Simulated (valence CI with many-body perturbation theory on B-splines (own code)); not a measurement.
Forbidden lines of Th VII

Computed by relativistic CI+MBPT: six valence electrons over a frozen Dirac-Fock core [Xe] 4f14 5d10, radial functions for each j: 9 s, 9 p, 8 d, 6 f, 3 g, 1 h, with the one-electron correlation potential Σ1 (screened to all orders), the two-electron term Σ2, the three-electron term Σ3, Breit, model QED; selected single and double excitations, second order for the rest, scaled by the run's own slope (own B-spline code, finite nucleus).

With an open or low-lying f shell, different configurations can be misplaced against each other by up to about 5,000 cm⁻¹. No measured levels were compared; by estimate levels hold to about 250 cm⁻¹ or 0.2 % of their energy and the worst to 1 %, as in measured heavy ions of charge 2 to 7; those with d or f electrons hold less well. Among the levels kept, up to 690 cm⁻¹ of a level comes from second order outside the variational space, and about a tenth of that is noise between levels of different J, which matters for small intervals.

Lines 51 to 100 of 101 in falling wavelength, among levels below 208370 cm⁻¹, chosen from the decays that carry over 1 % of a level's rate. Wavelengths and rates use the calculated energies, so an error of 300 cm⁻¹ moves a line at 139.7 nm by 0.42 % and its rate by three times that or more. Electric multipoles are in the length gauge, E1 and E2 with the static RPA response of the core. Weak lines are less certain than strong ones. Lines between different terms over intervals too small for the method are left out, as are lines whose strength nearly cancels. The highest levels of a list are the least certain. Branching is blank where the lifetime is uncertain.

Levels are named by their leading jj configuration (3d3/2^4 stands for four electrons in 3d with j = 3/2), which in mixed levels can hold well under half, so a name can repeat and another be missing. Letters in brackets count levels of one name in rising energy.

```
λ vac (nm)                               Upper                           Lower  Type   A (s⁻¹)  Branch %
     139.7      (5f5/2 6s^2 6p1/2 6p3/2^2) J=5  (5f5/2 6s^2 6p1/2^2 6p3/2) J=4    E2  1.50e+02      11.5
     138.7  (5f5/2 6s^2 6p1/2 6p3/2^2) J=2 [b]  (5f5/2 6s^2 6p1/2^2 6p3/2) J=2    M1  6.18e+02       1.5
     133.3  (5f7/2 6s^2 6p1/2 6p3/2^2) J=5 [b]  (5f5/2 6s^2 6p1/2^2 6p3/2) J=4    M1  5.23e+01       4.4
     132.0  (5f5/2 6s^2 6p1/2 6p3/2^2) J=1 [b]  (5f5/2 6s^2 6p1/2^2 6p3/2) J=2    M1  3.06e+02       1.1
     131.6      (5f5/2 6s^2 6p1/2 6p3/2^2) J=5  (5f5/2 6s^2 6p1/2^2 6p3/2) J=3    E2  1.56e+02      12.0
     131.4      (5f7/2 6s^2 6p1/2 6p3/2^2) J=2  (5f5/2 6s^2 6p1/2^2 6p3/2) J=2    M1  3.35e+02       1.5
     129.3            (6s^2 6p1/2 6p3/2^3) J=2      (6s^2 6p1/2^2 6p3/2^2) J=2    M1  3.58e+03      87.2
     129.3            (6s^2 6p1/2 6p3/2^3) J=2      (6s^2 6p1/2^2 6p3/2^2) J=2    E2  4.74e+02      11.6
     129.0      (5f7/2 6s^2 6p1/2 6p3/2^2) J=6  (5f5/2 6s^2 6p1/2^2 6p3/2) J=4    E2  8.86e+01       7.2
     127.5                  (6s^2 6p3/2^4) J=0        (6s^2 6p1/2 6p3/2^3) J=2    E2  2.01e+03       9.3
     126.2      (5f7/2 6s^2 6p1/2 6p3/2^2) J=3  (5f5/2 6s^2 6p1/2^2 6p3/2) J=2    M1  4.72e+02       2.4
     126.0  (5f7/2 6s^2 6p1/2 6p3/2^2) J=5 [b]  (5f5/2 6s^2 6p1/2^2 6p3/2) J=3    E2  6.41e+01       5.4
     125.0  (5f5/2 6s^2 6p1/2 6p3/2^2) J=4 [b]  (5f5/2 6s^2 6p1/2^2 6p3/2) J=3    M1  1.94e+03       4.3
     123.2      (5f7/2 6s^2 6p1/2 6p3/2^2) J=3  (5f5/2 6s^2 6p1/2^2 6p3/2) J=4    M1  1.37e+03       7.0
     123.2      (5f7/2 6s^2 6p1/2 6p3/2^2) J=3  (5f5/2 6s^2 6p1/2^2 6p3/2) J=4    E2  2.11e+02       1.1
     117.0                  (6s^2 6p3/2^4) J=0        (6s^2 6p1/2 6p3/2^3) J=1    M1  1.82e+04      84.5
     88.83  (5f5/2 6s^2 6p1/2 6p3/2^2) J=1 [a]        (6s^2 6p1/2 6p3/2^3) J=2    E2  4.21e+02       4.1
     88.44      (5f5/2 6s^2 6p1/2^2 6p3/2) J=2      (6s^2 6p1/2^2 6p3/2^2) J=0    E2  4.27e+02      14.9
     87.02      (5f5/2 6s^2 6p1/2^2 6p3/2) J=1      (6s^2 6p1/2^2 6p3/2^2) J=0    M1  1.30e+01       1.0
     83.60  (5f5/2 6s^2 6p1/2 6p3/2^2) J=1 [a]        (6s^2 6p1/2 6p3/2^3) J=1    E2  5.20e+02       5.1
     81.87      (5f5/2 6s^2 6p1/2^2 6p3/2) J=3      (6s^2 6p1/2^2 6p3/2^2) J=2    E2  6.16e+01          
     79.22  (5f5/2 6s^2 6p1/2 6p3/2^2) J=3 [b]        (6s^2 6p1/2 6p3/2^3) J=1    E2  1.52e+03       6.4
     79.04      (5f5/2 6s^2 6p1/2^2 6p3/2) J=4      (6s^2 6p1/2^2 6p3/2^2) J=2    E2  3.19e+02      99.4
     78.59      (5f7/2 6s^2 6p1/2 6p3/2^2) J=2        (6s^2 6p1/2 6p3/2^3) J=2    E2  6.34e+02       2.8
     77.84      (5f5/2 6s^2 6p1/2^2 6p3/2) J=2      (6s^2 6p1/2^2 6p3/2^2) J=2    E2  2.29e+03      80.0
     77.84      (5f5/2 6s^2 6p1/2^2 6p3/2) J=2      (6s^2 6p1/2^2 6p3/2^2) J=2    M1  1.34e+02       4.7
     76.76  (5f5/2 6s^2 6p1/2 6p3/2^2) J=2 [b]        (6s^2 6p1/2 6p3/2^3) J=1    E2  9.34e+02       2.3
     76.73      (5f5/2 6s^2 6p1/2^2 6p3/2) J=1      (6s^2 6p1/2^2 6p3/2^2) J=2    E2  1.17e+03      93.7
     76.73      (5f5/2 6s^2 6p1/2^2 6p3/2) J=1      (6s^2 6p1/2^2 6p3/2^2) J=2    M1  3.80e+01       3.0
     76.71      (5f7/2 6s^2 6p1/2 6p3/2^2) J=3        (6s^2 6p1/2 6p3/2^3) J=2    E2  1.46e+03       7.4
     76.52      (5f7/2 6s^2 6p1/2^2 6p3/2) J=2      (6s^2 6p1/2^2 6p3/2^2) J=0    E2  5.15e+03      82.8
     75.03      (5f7/2 6s^2 6p1/2^2 6p3/2) J=3      (6s^2 6p1/2^2 6p3/2^2) J=2    E2  4.99e+03      99.5
     74.65  (5f5/2 6s^2 6p1/2 6p3/2^2) J=1 [b]        (6s^2 6p1/2 6p3/2^3) J=1    E2  2.82e+03      10.2
     74.47      (5f7/2 6s^2 6p1/2 6p3/2^2) J=2        (6s^2 6p1/2 6p3/2^3) J=1    E2  3.97e+03      17.5
     72.78      (5f7/2 6s^2 6p1/2 6p3/2^2) J=3        (6s^2 6p1/2 6p3/2^3) J=1    E2  1.88e+03       9.5
     71.14      (5f7/2 6s^2 6p1/2^2 6p3/2) J=4      (6s^2 6p1/2^2 6p3/2^2) J=2    E2  9.39e+03      99.8
     68.45      (5f7/2 6s^2 6p1/2^2 6p3/2) J=2      (6s^2 6p1/2^2 6p3/2^2) J=2    E2  9.90e+02      15.9
     64.20                  (6s^2 6p3/2^4) J=0      (6s^2 6p1/2^2 6p3/2^2) J=2    E2  1.32e+03       6.1
     58.41  (5f5/2 6s^2 6p1/2 6p3/2^2) J=2 [a]      (6s^2 6p1/2^2 6p3/2^2) J=0    E2  1.14e+03      12.1
     53.68  (5f5/2 6s^2 6p1/2 6p3/2^2) J=3 [a]      (6s^2 6p1/2^2 6p3/2^2) J=2    E2  2.18e+03      35.2
     53.59  (5f5/2 6s^2 6p1/2 6p3/2^2) J=2 [a]      (6s^2 6p1/2^2 6p3/2^2) J=2    E2  3.63e+03      38.4
     52.87      (5f7/2 6s^2 6p1/2 6p3/2^2) J=2      (6s^2 6p1/2^2 6p3/2^2) J=0    E2  3.43e+03      15.1
     52.66  (5f5/2 6s^2 6p1/2 6p3/2^2) J=1 [a]      (6s^2 6p1/2^2 6p3/2^2) J=2    E2  4.54e+03      44.5
     52.63  (5f5/2 6s^2 6p1/2 6p3/2^2) J=4 [a]      (6s^2 6p1/2^2 6p3/2^2) J=2    E2  2.00e+03      32.8
     51.86      (5f7/2 6s^2 6p1/2 6p3/2^2) J=4      (6s^2 6p1/2^2 6p3/2^2) J=2    E2  3.78e+02      10.3
     50.88  (5f5/2 6s^2 6p1/2 6p3/2^2) J=3 [b]      (6s^2 6p1/2^2 6p3/2^2) J=2    E2  1.90e+04      79.8
     49.86  (5f5/2 6s^2 6p1/2 6p3/2^2) J=2 [b]      (6s^2 6p1/2^2 6p3/2^2) J=2    E2  3.49e+04      87.0
     49.46  (5f5/2 6s^2 6p1/2 6p3/2^2) J=4 [b]      (6s^2 6p1/2^2 6p3/2^2) J=2    E2  4.05e+04      90.6
     48.96  (5f5/2 6s^2 6p1/2 6p3/2^2) J=1 [b]      (6s^2 6p1/2^2 6p3/2^2) J=2    E2  2.22e+04      80.6
     48.88      (5f7/2 6s^2 6p1/2 6p3/2^2) J=2      (6s^2 6p1/2^2 6p3/2^2) J=2    E2  8.52e+03      37.5
```

The run behind this needed 35 min on one thread of Intel Xeon at 2.3 GHz. The host was shared with other jobs.
